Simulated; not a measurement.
`CCB(F)Br` + `FC(Cl)Cl` → `FB(F)Br` + `CCC(Cl)Cl`  (formal exchange of groups at a B–C bond)

Calculated with an electronic-structure code (gas phase, PBE0-D4/def2-TZVP geometries, no zero-point term in ΔE). CCSD(T)/CBS adds triple-zeta CCSD(T) − MP2 to the extrapolated MP2 energy (def2 sets, frozen cores). Functionals use def2-TZVPP. For Br outer-core shells are correlated without core-valence functions, which leaves a few kJ/mol of doubt a bond. Scalar relativity is left out up to krypton. Each species was taken in one conformer, which may not be the lowest.

`CCB(F)Br`:

Cartesian coordinates in Å:
```
C 0.074 -1.270 -0.097
C -0.245 0.103 0.484
B 0.174 1.314 -0.398
F 0.756 1.165 -1.569
Br -0.138 3.129 0.173
H 1.146 -1.391 -0.266
H -0.423 -1.421 -1.058
H -0.249 -2.068 0.574
H 0.223 0.235 1.467
H -1.318 0.205 0.691
```

`FC(Cl)Cl`:

```xyz
5

F     1.183    0.191    0.693
C    -0.004    0.091    0.079
Cl    0.207    0.343   -1.649
Cl   -0.710   -1.483    0.421
H    -0.677    0.858    0.457
```

`FB(F)Br`:

Z-matrix (Å, degrees):
```
B
F 1 1.309
Br 1 1.903 2 120.4
F 1 1.309 2 119.2 3 180.0
```

`CCC(Cl)Cl`:

Cartesian coordinates in Å:
```
C -0.882 0.971 0.050
C -0.109 -0.145 -0.625
C 0.896 -0.859 0.251
Cl 0.111 -1.667 1.629
Cl 2.169 0.243 0.825
H -0.211 1.752 0.412
H -1.456 0.596 0.898
H -1.578 1.424 -0.657
H 0.445 0.241 -1.486
H -0.795 -0.910 -1.002
H 1.411 -1.645 -0.296
```

CCSD(T)/CBS gives -187.7 kJ/mol.

**Question.** Another level gave -175.7 kJ/mol. Which?
A. CCSD/def2-TZVPP
B. RPA@PBE/def2-TZVPP
C. BLYP/def2-TZVPP
D. PBE0-D4/def2-TZVPP

**Answer.** D. PBE0-D4 -175.7, RPA@PBE/def2-TZVPP -182.7, CCSD/def2-TZVPP -188.1, BLYP -165.0 kJ/mol.

Largest T1 diagnostic among the species: 0.011.

The D4 term adds −6.0 kJ/mol with B3LYP and −3.2 kJ/mol with PBE0; it sums over pairs of atoms, weighted by their polarisabilities, and B3LYP, whose exchange is more repulsive, gets the larger term. From BLYP to BHLYP (50 % exact exchange), in def2-TZVPP and without D4, ΔE moves by −16.4 kJ/mol.

B3LYP here is the variant with VWN-RPA as its local correlation; programs differ in this.

CCSD(T)/CBS has its own doubt, a few kJ/mol and more with outer-core shells, so smaller differences from it don't rank the levels.

Wall times of runs on species here (4 to 11 atoms): PBE0-D4/def2-TZVPP single point (4 runs), 1.6 to 3.3 s each; PBE0-D4/def2-TZVP relaxation (4 runs), 11 to 22 s each; PBE0-D4/def2-TZVP vibrational analysis (4 runs), 24 s to 2.7 min each; CCSD(T)/def2-TZVPP single point (4 runs), 11 s to 2.7 min each. They ran on 2 to 4 threads of various Arm Neoverse processors (where recorded). Some hosts were shared, so the times are rough. The program was a development build.
